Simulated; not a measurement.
Reactions of AlClFH$_{2}$N (`[NH2][Al]([F])[Cl]`).

Gas-phase electronic energies from the program, PBE0-D4/def2-TZVP geometries. CBS: MP2 limit from def2 TZ/QZ plus the TZ coupled-cluster correction, frozen cores. This one scheme is used for every species, atoms too. Open shells (•) are unrestricted, without spin–orbit coupling. Spin–orbit coupling would lower the free atoms: a little for Al, Cl, F. def2 core potentials past Kr. For Br, In, Se outer-core shells are correlated without core-valence functions, so the limit isn't a true one: a few kJ/mol of doubt a bond, and 10 to 20 or more in all where bonds break to atoms. Scalar relativity is left out up to krypton. One conformer a species, not always the lowest.

```csv
reaction,MP2/CBS(def2) (kJ/mol)
`[NH2][Al]([F])[Cl]` + H₂Se → `[F][Al]([Cl])[SeH]` + NH₃,-29
`[NH2][Al]([F])[Cl]` + `C[N](C)[In]([OH])[Cl]` → `[F][Al]([Cl])[Cl]` + `C[N](C)[In]([NH2])[OH]`,56
`[NH2][Al]([F])[Cl]` + `NC=[Se]` → `[NH2][AlH][Cl]` + `NC(F)=[Se]`,246
`[NH2][Al]([F])[Cl]` + `N[SiH3]` → `[NH2][Al]([F])[NH][SiH3]` + HCl,62
`[NH2][Al]([F])[Cl]` + HBr → `[NH2][Al]([Cl])[Br]` + H–F,13
`[NH2][Al]([F])[Cl]` + `FC[SiH3]` → `F[CH]([SiH3])[Al]([F])[Cl]` + NH₃,106
`[NH2][Al]([F])[Cl]` + `O[SiH](F)[SeH]` → `[F][Al]([Cl])[SeH]` + `N[SiH](O)F`,-31
`[NH2][Al]([F])[Cl]` + CH₃NH₂ → `C[NH][Al]([F])[Cl]` + NH₃,0
`[NH2][Al]([F])[Cl]` → `[NH2][Al][F]`• + Cl•,528
`[NH2][Al]([F])[Cl]` → Al• + Cl• + F• + 2 H• + N•,2283
```

Give the CCSD(T)/CBS values in the same order. (An estimate is asked.)

Computed: -26, 57, 239, 59, 17, 103, -32, 0, 512, 2207 kJ/mol.

Largest T1 diagnostic: 0.018, for Al•.

Wall-clock times of runs on species here (2 to 15 atoms): PBE0-D4/def2-TZVP relaxation (23 runs), 0.65 to 74 s each on 2 to 4 threads, plus one NVIDIA H100 GPU for 2 of the runs; PBE0-D4/def2-TZVP vibrational analysis (21 runs), 1.2 s to 2.6 min each on 2 to 4 threads, plus one NVIDIA H100 GPU for one of the runs. They ran on various AMD EPYC, Arm Neoverse and Intel Xeon processors (where recorded). Some hosts and some GPUs were shared with other jobs. The program was a development build.
